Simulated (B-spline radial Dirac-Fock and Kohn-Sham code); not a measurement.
# Electron momentum distribution of Th: Compton profiles

System: neutral thorium in the configuration [Rn] 5f2 7s2 (an excited configuration).

Model: the impulse approximation on Dirac-Fock densities. Program: an atomic code on a B-spline grid. pz is in atomic units of momentum; subshell profiles are per electron, for a selection of subshells; open shells are spread over both j values by their weights.

```tsv
pz	J total	J 1s1/2	J 3p1/2	J 4d3/2	J 7s1/2
0.2	12.40	0.00769	0.0352	0.0611	1.03
0.3	11.11	0.00769	0.0352	0.0611	0.459
0.4	10.32	0.00769	0.0352	0.0611	0.177
0.5	9.838	0.00769	0.0352	0.0611	0.0891
0.6	9.436	0.00769	0.0352	0.0611	0.0754
0.8	8.556	0.00769	0.0352	0.0611	0.0687
1	7.651	0.00769	0.0352	0.0611	0.0440
1.2	6.890	0.00769	0.0352	0.0611	0.0220
1.4	6.318	0.00769	0.0351	0.0611	0.0102
1.6	5.893	0.00768	0.0351	0.0611	0.00567
1.8	5.554	0.00768	0.0351	0.0611	0.00456
2	5.251	0.00768	0.0351	0.0610	0.00446
2.5	4.525	0.00768	0.0351	0.0607	0.00373
3	3.843	0.00767	0.0350	0.0600	0.00209
4	2.893	0.00765	0.0346	0.0569	0.000533
5	2.406	0.00763	0.0338	0.0509	0.000444
7	1.771	0.00758	0.0311	0.0329	0.000190
10	1.053	0.00747	0.0240	0.0108	5.06e-05
15	0.5191	0.00721	0.0110	0.00242	2.19e-05
20	0.2965	0.00687	0.00374	0.00223	5.14e-06
30	0.1188	0.00601	0.00129	0.000888	3.34e-06
40	0.05684	0.00506	0.00117	0.000238	< 1e-6
60	0.01860	0.00330	0.000471	1.98e-05	< 1e-6
100	0.004329	0.00126	5.94e-05	< 1e-6	< 1e-6
```

Task: What is the peak value J(0), and which subshell contributes most to it?

Result: J(0) = 14.56. The 7s1/2 subshell gives the largest part, 28 %.

Mean momentum ⟨p⟩ by subshell (a.u.): 1s1/2 107, 2s1/2 38.0, 2p1/2 49.4, 2p3/2 40.3, 3s1/2 18.9, 3p1/2 22.5, 3p3/2 19.8, 3d3/2 23.8, 3d5/2 22.9, 4s1/2 10.1, 4p1/2 11.3, 4p3/2 10.2, 4d3/2 11.4, 4d5/2 11.1, 4f5/2 12.0, 4f7/2 11.9, 5s1/2 4.90, 5p1/2 5.26, 5p3/2 4.74, 5d3/2 4.74, 5d5/2 4.58, 5f5/2 2.82, 5f7/2 2.70, 6s1/2 2.02, 6p1/2 2.03, 6p3/2 1.75, 7s1/2 0.524.

Values without a named source are computed, but for edge energies of neutral atoms, which are taken from tables.
